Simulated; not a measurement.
Species: Mn3+. Configuration: [Ar] 3d3.75 4p0.25 (fractional occupations, a model configuration). Method: non-relativistic Kohn-Sham, r2SCAN, spin-polarised, spherical densities, point nucleus; open shells are filled with parallel spins first; meta-GGA in the generalised Kohn-Sham scheme; computed with a radial shooting solver on a logarithmic mesh with Libxc functionals.

Normalised radial functions P(r) = r R(r), r in bohr:

r	3p up	3p down	3d up
0.003006	0.0015	0.0015	0.0000
0.003914	0.0026	0.0025	0.0000
0.005097	0.0043	0.0043	0.0000
0.006637	0.0072	0.0071	0.0000
0.008642	0.0118	0.0117	0.0001
0.01134	0.0197	0.0195	0.0002
0.01477	0.0321	0.0317	0.0004
0.01923	0.0514	0.0508	0.0009
0.02504	0.0811	0.0802	0.0018
0.03261	0.1253	0.1238	0.0037
0.0428	0.1902	0.1880	0.0078
0.05574	0.2749	0.2715	0.0157
0.07258	0.3782	0.3736	0.0305
0.0945	0.4880	0.4820	0.0576
0.1231	0.5758	0.5684	0.1045
0.1602	0.5953	0.5871	0.1804
0.2103	0.4844	0.4764	0.2980
0.2739	0.2090	0.2030	0.4527
0.3566	-0.2150	-0.2162	0.6352
0.4643	-0.6901	-0.6863	0.8162
0.6046	-1.0502	-1.0426	0.9483
0.7873	-1.1463	-1.1410	0.9772
1.033	-0.9519	-0.9540	0.8773
1.346	-0.6118	-0.6192	0.6818
1.752	-0.2943	-0.3024	0.4475
2.282	-0.0997	-0.1050	0.2385
2.971	-0.0219	-0.0238	0.0969
3.869	-0.0028	-0.0031	0.0274
5.078	-0.0002	-0.0002	0.0045
6.612	0.0000	0.0000	0.0004
8.61	0.0000	0.0000	0.0000

3p up: eigenvalue -96.051 eV, 1 radial node at r = 0.315 bohr, <r> = 0.886 bohr, 90 % of the charge inside 1.35 bohr. 3p down: eigenvalue -90.208 eV, 1 radial node at r = 0.314 bohr, <r> = 0.893 bohr, 90 % of the charge inside 1.37 bohr. 3d up: eigenvalue -45.477 eV, 0 radial nodes, <r> = 1.01 bohr, 90 % of the charge inside 1.67 bohr.

Cost: the calculation behind this took 0.13 s of wall time on one thread (processor not recorded).
